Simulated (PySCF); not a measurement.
Curvature of the energy in the electron number along the 6p block

Calculated with PySCF 2.14, in aug-cc-pVDZ-PP with ECP60MDF, ECP: one orbital is emptied in steps, and each cell gives the departure of E from the straight line at half an electron, in eV (from a cubic fit). The exact functional gives zero.

```
species   orbital    LDA    PBE  r2SCAN   PBE0  BHandHLYP  LC-wPBE  wB97X   UHF
     Tl  6p alpha  -0.72  -0.70   -0.63  -0.50      -0.35     0.02  -0.06  0.05
     Pb  6p alpha  -0.81  -0.78   -0.71  -0.56      -0.37     0.01  -0.06  0.08
     Bi  6p alpha  -0.89  -0.86   -0.79  -0.61      -0.40     0.00  -0.08  0.11
     At   6p beta  -0.96  -0.93   -0.83  -0.66      -0.42    -0.01  -0.16  0.16
     Rn   6p beta  -1.03  -1.00   -0.91  -0.70      -0.44    -0.04  -0.16  0.18
```

How does the mean departure depend on the functional?

LDA -0.88 eV; PBE -0.85 eV; r2SCAN -0.78 eV; PBE0 -0.61 eV; BHandHLYP -0.40 eV; LC-wPBE 0.00 eV; wB97X -0.11 eV; UHF 0.12 eV. Semilocal functionals are convex (delocalisation error), Hartree-Fock is concave or straight, and exact exchange removes curvature roughly in proportion to its share, so among the functionals the range-separated hybrids usually come closest to zero.

No spin-orbit coupling is included.

Timing: 32 of the runs behind this (PySCF) took 0.08 to 4.9 s of wall time each (median 2.5 s), on one thread of Arm Neoverse V1 or Arm Neoverse V2. The hosts were shared with other jobs.
